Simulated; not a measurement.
Results of a calculation; reference values are marked as such.
Bk XCV, configuration [He] 2s1.

Level of theory: scalar-relativistic Kohn-Sham, r2SCAN, spin-polarised, spherical densities, finite nucleus; open shells are filled with parallel spins first (spin-orbit coupling, left out, can overturn this in heavy ions); meta-GGA in the generalised Kohn-Sham scheme; Fermi nuclear charge, rms radius 5.82 fm (estimated from 0.836 A^(1/3) + 0.57 fm) (a radial shooting solver on a logarithmic mesh with Libxc functionals).

Energy parts (eV):
| part | energy |
|---|---|
| total | -334977.56 |
| kinetic | 465275.44 |
| electron-nucleus | -803623.22 |
| Hartree | 5817.91 |
| exchange-correlation | -2447.70 |

Orbitals (lengths in bohr, moments of r in powers of bohr; r(90%) holds 90 % of the orbital's charge):
| orbital | occ. | eigenvalue (eV) | <r^2> | <r> | r(90%) |
|---|---|---|---|---|---|
| 1s up | 1 | -146320.3 | 0.0002226 | 0.01255 | 0.0234 |
| 1s down | 1 | -146278.8 | 0.0002225 | 0.01254 | 0.0234 |
| 2s up | 1 | -37404.47 | 0.003090 | 0.05097 | 0.0795 |
| 2s down | 0 | -36991.71 | 0.003088 | 0.05091 | 0.0795 |

The highest occupied level is 2s up at -37404 eV. The electron density at the nucleus is 9.503e+06 e/bohr^3 (large components only). For comparison, the ionisation energy in NIST's Atomic Spectra Database is 37458 eV (theoretical). In exact Kohn-Sham theory the highest level is minus the ionisation energy, but local and semilocal functionals leave it too shallow, through self-interaction and a potential that decays too fast; potentials with the right tail come closer.

The calculation behind this took 0.06 s on one thread (processor not recorded).
